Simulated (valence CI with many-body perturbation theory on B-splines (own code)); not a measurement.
**Ra LXXXII: calculated level list**

Computed by configuration interaction combined with many-body perturbation theory (CI+MBPT): five valence electrons over a frozen Dirac-Fock core [He], a basis of 11 s, 11 p, 10 d, 8 f, 5 g, 2 h functions for each j, with the one-electron correlation potential Σ1, the two-electron term Σ2, the three-electron term Σ3, Breit, model QED; selected CI, second order for the rest, scaled by the run's own slope (own B-spline code, finite nucleus).

The last digits are not significant, and no measured levels were compared; by estimate large intervals hold to a few tenths of a per cent, small ones and those within an open d or f shell to about a per cent. Among the levels kept, up to 8500 cm⁻¹ of a level comes from second order outside the variational space, and about a tenth of that is noise between levels of different J, which matters for small intervals.

Levels 46 to 90 of 210, with energies above the lowest level, (2s^2 2p1/2^2 2p3/2) J=3/2. "Leading %" is the weight of the configuration and term that name the level; weights of strongly mixed levels are sums over their largest components and can fall short. In the jj column 3d3/2^4 stands for four electrons in 3d with j = 3/2. Lifetimes count E1, E2, E3, M1 and M2 decay at the calculated energies, and are blank where another channel may lead or the interval is too uncertain; long ones can be off by a factor of two.

| No. | Configuration | Term | J | E (eV) | Leading % | g | Lifetime | Second component | Leading jj |
| --- | --- | --- | --- | --- | --- | --- | --- | --- | --- |
| 46 | 2s2.2p2.3d | 4D | 1/2 | 16813 | 78 | 0.267 | 1.58 fs | 15 % 2s2.2p2.3d 2P | 2s^2 2p1/2 2p3/2 3d3/2 (100 %) |
| 47 | 2s2.2p2.3d | 2G | 7/2 | 16820 | 57 | 0.977 | 8.47 fs | 25 % 2s2.2p2.3d 2F | 2s^2 2p1/2 2p3/2 3d3/2 (100 %) |
| 48 | 2s2.2p2.3d | 2D | 5/2 | 16838 | 38 | 1.100 | 244 as | 31 % 2s2.2p2.3d 2F | 2s^2 2p1/2 2p3/2 3d3/2 (99 %) |
| 49 | 2s2.2p2.3d | 2D | 3/2 | 16844 | 47 | 1.083 | 239 as | 19 % 2s2.2p2.3d 2P | 2s^2 2p1/2 2p3/2 3d3/2 (100 %) |
| 50 | 2s2.2p2.3d | 2P | 1/2 | 16857 | 40 | 1.526 | 228 as | 30 % 2s2.2p2.3d 4P | 2s^2 2p1/2 2p3/2 3d3/2 (100 %) |
| 51 | 2s2.2p2.3d | 4D | 7/2 | 17020 | 45 | 1.290 | 21.7 fs | 36 % 2s2.2p2.3d 4F | 2s^2 2p1/2 2p3/2 3d5/2 (96 %) |
| 52 | 2s2.2p2.3d | 2G | 9/2 | 17040 | 66 | 1.150 | 1.53 ps | 34 % 2s2.2p2.3d 4F | 2s^2 2p1/2 2p3/2 3d5/2 (100 %) |
| 53 | 2s2.2p2.3d | 2P | 3/2 | 17043 | 43 | 1.310 | 448 as | 23 % 2s2.2p2.3d 4P | 2s^2 2p1/2 2p3/2 3d5/2 (98 %) |
| 54 | 2s2.2p2.3d | 2F | 5/2 | 17046 | 44 | 1.112 | 356 as | 18 % 2s2.2p2.3d 4P | 2s^2 2p1/2 2p3/2 3d5/2 (100 %) |
| 55 | 2s2.2p2.3d | 2D | 5/2 | 17062 | 54 | 1.256 | 231 as | 30 % 2s2.2p2.3d 4P | 2s^2 2p1/2 2p3/2 3d5/2 (97 %) |
| 56 | 2s2.2p2.3d | 2F | 7/2 | 17071 | 67 | 1.128 | 214 as | 15 % 2s2.2p2.3d 4F | 2s^2 2p1/2 2p3/2 3d5/2 (94 %) |
| 57 | 2s2.2p2.3d | 2D | 3/2 | 17082 | 55 | 0.968 | 315 as | 25 % 2s2.2p2.3d 2P | 2s^2 2p1/2 2p3/2 3d5/2 (95 %) |
| 58 | 2s2.2p2.3d | 2P | 1/2 | 17088 | 55 | 1.250 | 296 as | 38 % 2s2.2p2.3d 2S | 2s^2 2p1/2 2p3/2 3d5/2 (99 %) |
| 59 | 2s.2p3.3p | 4D | 7/2 | 17092 | 45 | 1.380 | 4.16 fs | 22 % 2s.2p3.3p 6P | 2s 2p1/2^2 2p3/2 3p3/2 (91 %) |
| 60 | 2s.2p3.3p | 2P | 3/2 | 17104 | 31 | 1.443 | 1.35 fs | 26 % 2s.2p3.3p 4P | 2s 2p1/2^2 2p3/2 3p3/2 (93 %) |
| 61 | 2s.2p3.3p | 4P | 5/2 | 17126 | 37 | 1.378 | 1.59 fs | 21 % 2s.2p3.3p 2D | 2s 2p1/2^2 2p3/2 3p3/2 (97 %) |
| 62 | 2s.2p3.3p | 2P | 1/2 | 17131 | 41 | 1.346 | 1.07 fs | 22 % 2s.2p3.3p 4P | 2s 2p1/2^2 2p3/2 3p3/2 (100 %) |
| 63 | 2s.2p3.3p | 2D | 5/2 | 17211 | 34 | 1.249 | 1.91 fs | 21 % 2s.2p3.3p 4P | 2s 2p1/2^2 2p3/2 3p3/2 (99 %) |
| 64 | 2s.2p3.3d | 4D° | 5/2 | 17214 | 30 | 1.210 | 2.87 fs | 16 % 2s.2p3.3d 6D° | 2s 2p1/2^2 2p3/2 3d3/2 (100 %) |
| 65 | 2s.2p3.3d | 4D° | 3/2 | 17222 | 30 | 1.304 | 1.41 fs | 21 % 2s.2p3.3d 6D° | 2s 2p1/2^2 2p3/2 3d3/2 (100 %) |
| 66 | 2s.2p3.3d | 2F° | 7/2 | 17224 | 27 | 1.181 | 8.32 fs | 22 % 2s.2p3.3d 4F° | 2s 2p1/2^2 2p3/2 3d3/2 (99 %) |
| 67 | 2s.2p3.3d | 4P° | 1/2 | 17230 | 47 | 2.135 | 3.01 fs | 24 % 2s.2p3.3d 6D° | 2s 2p1/2^2 2p3/2 3d3/2 (100 %) |
| 68 | 2s.2p3.3p | 2P | 3/2 | 17234 | 38 | 1.216 | 2.19 fs | 12 % 2s.2p3.3p 4D | 2s 2p1/2^2 2p3/2 3p3/2 (99 %) |
| 69 | 2s.2p3.3p | 4P | 1/2 | 17240 | 37 | 1.720 | 7.99 fs | 27 % 2s.2p3.3p 2P | 2s 2p1/2^2 2p3/2 3p3/2 (99 %) |
| 70 | 2s.2p3.3d | 2D° | 3/2 | 17329 | 39 | 0.890 | 2.02 fs | 22 % 2s.2p3.3d 4F° | 2s 2p1/2^2 2p3/2 3d3/2 (98 %) |
| 71 | 2s.2p3.3d | 2F° | 5/2 | 17333 | 38 | 0.912 | 3.88 fs | 21 % 2s.2p3.3d 4G° | 2s 2p1/2^2 2p3/2 3d3/2 (100 %) |
| 72 | 2s.2p3.3d | 4D° | 1/2 | 17345 | 45 | 0.596 | 1.47 fs | 32 % 2s.2p3.3d 2P° | 2s 2p1/2^2 2p3/2 3d3/2 (100 %) |
| 73 | 2s.2p3.3d | 4F° | 9/2 | 17430 | 52 | 1.304 | 1.63 ps | 24 % 2s.2p3.3d 6D° | 2s 2p1/2^2 2p3/2 3d5/2 (100 %) |
| 74 | 2s.2p3.3d | 4D° | 5/2 | 17461 | 29 | 1.304 | 375 as | 20 % 2s.2p3.3d 2D° | 2s 2p1/2^2 2p3/2 3d5/2 (100 %) |
| 75 | 2s.2p3.3d | 4D° | 7/2 | 17466 | 41 | 1.277 | 242 as | 19 % 2s.2p3.3d 2F° | 2s 2p1/2^2 2p3/2 3d5/2 (99 %) |
| 76 | 2s.2p3.3d | 2D° | 3/2 | 17479 | 32 | 1.169 | 371 as | 20 % 2s.2p3.3d 4D° | 2s 2p1/2^2 2p3/2 3d5/2 (98 %) |
| 77 | 2s.2p3.3d | 2P° | 1/2 | 17501 | 51 | 0.777 | 308 as | 23 % 2s.2p3.3d 4D° | 2s 2p1/2^2 2p3/2 3d5/2 (100 %) |
| 78 | 2s.2p3.3d | 2F° | 7/2 | 17558 | 36 | 1.163 | 1.06 fs | 21 % 2s.2p3.3d 4D° | 2s 2p1/2^2 2p3/2 3d5/2 (100 %) |
| 79 | 2s.2p3.3d | 2D° | 5/2 | 17578 | 41 | 1.137 | 227 as | 11 % 2s.2p3.3d 4D° | 2s 2p1/2^2 2p3/2 3d5/2 (100 %) |
| 80 | 2s.2p3.3d | 2P° | 3/2 | 17581 | 33 | 1.253 | 331 as | 16 % 2s.2p3.3d 2D° | 2s 2p1/2^2 2p3/2 3d5/2 (100 %) |
| 81 | 2s2.2p2.4s | 4P | 1/2 | 17751 | 45 | 1.987 | 2.72 fs | 32 % 2s2.2p2.4s 2S | 2s^2 2p1/2^2 4s (100 %) |
| 82 | 2s2.2p2.4p | 2P° | 1/2 | 17808 | 47 | 0.648 | 4.34 fs | 38 % 2s2.2p2.4p 4D° | 2s^2 2p1/2^2 4p1/2 (100 %) |
| 83 | 2s2.2p2.4p | 2P° | 3/2 | 18201 | 36 | 1.322 | 8.78 fs | 19 % 2s2.2p2.4p 4D° | 2s^2 2p1/2^2 4p3/2 (100 %) |
| 84 | 2s2.2p2.4d | 2D | 3/2 | 18244 | 44 | 0.787 | 2.20 fs | 32 % 2s2.2p2.4d 4F | 2s^2 2p1/2^2 4d3/2 (100 %) |
| 85 | 2s2.2p2.4d | 2D | 5/2 | 18346 | 37 | 1.189 | 734 as | 18 % 2s2.2p2.4d 4D | 2s^2 2p1/2^2 4d5/2 (100 %) |
| 86 | 2s2.2p2.4f | 2F° | 5/2 | 18367 | 42 | 0.845 | 1.47 fs | 29 % 2s2.2p2.4f 4G° | 2s^2 2p1/2^2 4f5/2 (100 %) |
| 87 | 2s2.2p2.4f | 2F° | 7/2 | 18411 | 38 | 1.132 | 1.52 fs | 17 % 2s2.2p2.4f 2G° | 2s^2 2p1/2^2 4f7/2 (100 %) |
| 88 | 2s2.2p2.3s | 4P | 5/2 | 18855 | 65 | 1.416 | 4.29 fs | 34 % 2s2.2p2.3s 2D | 2s^2 2p3/2^2 3s (99 %) |
| 89 | 2s2.2p2.3s | 2P | 3/2 | 18869 | 55 | 1.140 | 1.38 fs | 34 % 2s2.2p2.3s 2D | 2s^2 2p3/2^2 3s (99 %) |
| 90 | 2s2.2p2.3s | 2S | 1/2 | 18942 | 67 | 1.970 | 2.33 fs | 21 % 2s2.2p2.3s 4P | 2s^2 2p3/2^2 3s (99 %) |

Run time: the calculation behind this took 2.6 min (wall time) on one thread of Intel Xeon Platinum 8488C (Sapphire Rapids). The host was shared, so the time is rough.
